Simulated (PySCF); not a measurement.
# How methods differ on the electron affinity of Po

Po- [Xe] 4f14 5d10 6s2 6p5 (2P) → Po [Xe] 4f14 5d10 6s2 6p4 (3P), as a difference of total energies. Calculation: PySCF 2.14, in aug-cc-pwCVTZ-DK3 (11s10p8d5f1g, 125 functions); the spin-free X2C one-electron Hamiltonian (Gaussian nucleus). Correlated levels: valence: [Xe] 4f14 5d10 frozen. The calculations carry no spin-orbit coupling.

```
           method  electron affinity (eV)
              UHF                   0.917
    MP2 (valence)                   1.703
SCS-MP2 (valence)                   1.707
   CCSD (valence)                   1.716
CCSD(T) (valence)                   1.782
```

Question: How much does correlation contribute at CCSD(T) (valence)?

Answer: 1.782 − (0.917) = 0.865 eV, measured against UHF.

Spin-orbit coupling is strong in these open shells (close to jj coupling). The scalar numbers leave it out and a first-order estimate fails, so it can dominate the gap to the real levels.
